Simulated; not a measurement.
Xe4+, configuration [Kr] 4d9 5s2 5p2 6s1 (not the ground configuration).

Calculated with a radial shooting solver on a logarithmic mesh with Libxc functionals: scalar-relativistic Kohn-Sham, BLYP, spin-polarised, spherical densities, finite nucleus; open shells are filled with parallel spins first (spin-orbit coupling, left out, can overturn this in heavy ions); Fermi nuclear charge, rms radius 4.7859 fm.

Energy parts (eV):
| part | energy |
|---|---|
| total | -202471.930 |
| kinetic | 212930.110 |
| electron-nucleus | -487026.203 |
| Hartree | 76659.386 |
| exchange-correlation | -5035.223 |

Orbitals (lengths in bohr, moments of r in powers of bohr; <r^-3> diverges for s and p1/2; r(max) is where P^2 peaks):
| orbital | occ. | eigenvalue (eV) | r(max) | <r^4> | <1/r> | <r^-3> |
|---|---|---|---|---|---|---|
| 1s up | 1 | -34439.88 | 0.01716 | 2.434e-06 | 58.11 | - |
| 1s down | 1 | -34439.73 | 0.01716 | 2.434e-06 | 58.11 | - |
| 2s up | 1 | -5414.652 | 0.09696 | 0.0004120 | 13.33 | - |
| 2s down | 1 | -5414.192 | 0.09696 | 0.0004120 | 13.33 | - |
| 2p up | 3 | -4865.774 | 0.07779 | 0.0002984 | 12.73 | 6172 |
| 2p down | 3 | -4865.356 | 0.07779 | 0.0002984 | 12.73 | 6172 |
| 3s up | 1 | -1157.557 | 0.2789 | 0.01747 | 4.792 | - |
| 3s down | 1 | -1157.242 | 0.2789 | 0.01746 | 4.792 | - |
| 3p up | 3 | -980.3096 | 0.2728 | 0.01831 | 4.554 | 1192 |
| 3p down | 3 | -979.9542 | 0.2728 | 0.01829 | 4.554 | 1192 |
| 3d up | 5 | -717.4484 | 0.2257 | 0.01579 | 4.314 | 164.2 |
| 3d down | 5 | -716.9815 | 0.2258 | 0.01577 | 4.314 | 164.2 |
| 4s up | 1 | -258.6434 | 0.6590 | 0.4780 | 1.966 | - |
| 4s down | 1 | -257.1918 | 0.6590 | 0.4775 | 1.966 | - |
| 4p up | 3 | -202.0234 | 0.6901 | 0.6396 | 1.810 | 243.8 |
| 4p down | 3 | -200.5693 | 0.6902 | 0.6377 | 1.810 | 243.8 |
| 4d up | 5 | -119.1117 | 0.7402 | 1.173 | 1.549 | 26.63 |
| 4d down | 4 | -117.6104 | 0.7403 | 1.161 | 1.551 | 26.70 |
| 5s up | 1 | -69.3437 | 1.522 | 13.04 | 0.8020 | - |
| 5s down | 1 | -67.1709 | 1.518 | 13.23 | 0.8020 | - |
| 5p up | 2 | -54.3609 | 1.692 | 21.16 | 0.7072 | 41.80 |
| 5p down | 0 | -52.2463 | 1.694 | 21.83 | 0.7032 | 41.36 |
| 6s up | 1 | -28.8899 | 3.222 | 202.4 | 0.3948 | - |

The highest occupied level is 6s up at -28.890 eV. The configuration is held as typed, so some empty levels lie below it. Spin moment in Bohr magnetons: 4. The density falls to 0.001 e/bohr^3 at r = 4.31 bohr. Summed over all electrons, <r^2> = 40.50 bohr^2, which gives a Langevin (diamagnetic) susceptibility term of -32.1 x 10^-6 cm^3/mol.

The run behind this needed 0.21 s of wall time on one thread (processor not recorded).
